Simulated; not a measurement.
Reaction (substitution at a C–C bond): `CCCCCCC=O` + `C[NH][SnH]([F])[Cl]` → `CC[N](C)[SnH]([F])[Cl]` + `CCCCC=O`

Calculated with an electronic-structure code (gas phase, PBE0-D4/def2-TZVP geometries, no zero-point term in ΔE). CCSD(T)/CBS is the MP2 limit (def2-TZVPP, def2-QZVPP) plus CCSD(T) − MP2 in def2-TZVPP, frozen cores. DFT in def2-TZVPP. Elements past krypton have def2 core potentials. For Sn outer-core shells are correlated without core-valence functions, which leaves a few kJ/mol of doubt a bond. One conformer a species, not always the lowest.

| level | ΔE (kJ/mol) |
| --- | --- |
| PBE0 | 19.2 |
| SCS-MP2/def2-TZVPP | 17.5 |

Question: What does CCSD(T)/CBS give? (An estimate is asked.)

Answer: Computed: +14.5 kJ/mol. The listed levels differ from it by 4.7, 3.0 kJ/mol.

Largest T1 diagnostic among the species: 0.013.

In def2-TZVPP, CCSD(T) changes the Hartree–Fock value by −13.0 kJ/mol (the triples alone add −2.7 kJ/mol) and MP2 changes it by −14.0 kJ/mol. The D4 term adds −8.2 kJ/mol with B3LYP and −4.3 kJ/mol with PBE0; it sums over pairs of atoms, weighted by their polarisabilities, and B3LYP, whose exchange is more repulsive, gets the larger term.

CCSD(T)/CBS has its own doubt, a few kJ/mol and more with outer-core shells, so smaller differences from it don't rank the levels.

B3LYP here is the variant with VWN-RPA as its local correlation; programs differ in this.

Wall times of runs on species here (10 to 22 atoms): PBE0-D4/def2-TZVPP single point (4 runs), 3.1 to 12 s each on 2 to 4 threads, plus one NVIDIA H100 GPU for 3 of the runs; PBE0-D4/def2-TZVP vibrational analysis (2 runs), 2.5 to 2.6 min each on 3 to 4 threads, plus one NVIDIA H100 GPU for one of the runs. They ran on AMD EPYC 7B13 or AMD EPYC 7R13 (where recorded). Some hosts and some GPUs were shared with other jobs. The program was a development build.
